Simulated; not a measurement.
System: BiF, net charge 0, triplet state. 
Geometry from a B3LYP-D3(BJ)/def2-TZVP optimisation:
SMILES: [F][Bi]
```xyz
2

Bi     0.0000     0.0000    -0.1997
F      0.0000     0.0000     1.8414
```
Charge 0, spin multiplicity 3.

Basis-set convergence of Hartree-Fock and CCSD(T) correlation energies (hartree) with the program. Frozen core in correlated methods unless marked; unrestricted references for open shells; no spin-orbit coupling. Frozen are the shells of the preceding noble gas and the d and f shells that filled before the atom's block. In def2 rows, elements after Kr have scalar-relativistic effective core potentials.

| basis | functions | E(HF) | E(corr, CCSD(T)) |
|---|---|---|---|
| def2-SVP | 40 | -312.92987 | -0.25433 |
| def2-TZVPP | 81 | -313.07109 | -0.34229 |
| def2-QZVPP | 139 | -313.07902 | -0.37377 |

Q: Extrapolate the correlation energy of the two largest sets (X = 3 and 4) as X^-3.

A: E(corr) = (64·(-0.37377) - 27·(-0.34229))/37 = -0.3967 Eh, an estimate of the basis-set limit. The largest set recovers 94.2 % of it.
